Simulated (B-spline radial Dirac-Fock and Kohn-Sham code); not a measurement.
# X-ray form factors of fermium in several charge states

Model: Dirac-Fock orbitals of the configuration average with a finite nucleus. Program: a B-spline atomic structure program.

Configurations: Fm [Rn] 5f12 7s2; Fm⁺ [Rn] 5f12 7s1; Fm⁷⁺ [Rn] 5f7; Fm⁸⁺ [Rn] 5f6. The first column is f₀ of Fm, the others are differences from it.

| s (Å⁻¹) | Fm | Δ Fm⁺ | Δ Fm⁷⁺ | Δ Fm⁸⁺ |
| --- | --- | --- | --- | --- |
| 0 | 100.000 | -1.000 | -7.000 | -8.000 |
| 0.1 | 94.779 | -0.124 | -4.366 | -5.223 |
| 0.2 | 85.619 | +0.060 | -1.868 | -2.411 |
| 0.3 | 76.031 | +0.003 | -0.645 | -0.899 |
| 0.4 | 67.467 | -0.009 | -0.145 | -0.228 |
| 0.5 | 60.399 | -0.004 | +0.037 | +0.030 |
| 0.7 | 49.831 | +0.003 | +0.176 | +0.220 |
| 0.9 | 42.293 | 0.000 | +0.126 | +0.162 |
| 1.1 | 36.575 | -0.001 | -0.006 | -0.003 |
| 1.4 | 29.906 | 0.000 | -0.080 | -0.103 |

Values without a named source are computed, but for edge energies of neutral atoms, which are taken from tables.
